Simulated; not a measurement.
Reaction R1 → P1 + P2, each structure at its B3LYP-D3(BJ)/def2-TZVP stationary point, reached from a drawn start (curvature not checked).
R1, Cl4ORe (SMILES [O]=[Re]([Cl])([Cl])([Cl])[Cl]) (charge 0, multiplicity 2):
| atom | x (Å) | y (Å) | z (Å) |
|---|---|---|---|
| Re | 0.1455 | -0.0010 | -0.0001 |
| Cl | -0.4846 | 0.0092 | 2.2033 |
| Cl | -0.4881 | -0.0028 | -2.2025 |
| O | 1.8078 | -0.0116 | -0.0013 |
| Cl | -0.4764 | 2.2046 | -0.0056 |
| Cl | -0.5045 | -2.1984 | 0.0064 |
P1, Cl3ORe (SMILES [O]=[Re]([Cl])([Cl])[Cl]) (charge 0, multiplicity 3, Z-matrix in Å and degrees):
```
Re
O 1 1.6816
Cl 1 2.2609 2 114.58
Cl 1 2.2609 2 114.57 3 120.02
Cl 1 2.2610 2 114.59 4 119.99
```
P2: Cl atom, charge 0, multiplicity 2.

P less R. No zero-point or thermal terms; open shells are unrestricted; no spin–orbit coupling. The spin states of the d-block species are the ones drawn and need not be the lowest.

Correlated levels freeze the cores. CBS(a, b) extrapolates the correlation energy as X⁻³ and adds the Hartree–Fock energy of set b.

Run with an electronic-structure code (Gaussian basis) for Hartree–Fock, density functionals and correlated methods. All values are computed, each at the level named. Elements past Kr take the def2 small-core potentials, without spin–orbit coupling.

Task: What reaction energy does MP2/CBS(def2-TZVPP, def2-QZVPP) + ΔCCSD(T)/def2-SVP give?

Result: 64.7 kcal/mol

Task: What reaction energy does SVWN5/def2-TZVPP give?

Result: 87.4 kcal/mol

Task: What reaction energy does MP2/def2-QZVPP give?

Result: 70.9 kcal/mol

Doubts at one or more of the structures used: a spin-contaminated determinant (MP2/CBS(def2-TZVPP, def2-QZVPP) + ΔCCSD(T)/def2-SVP).

The program is a code for electronic structure.
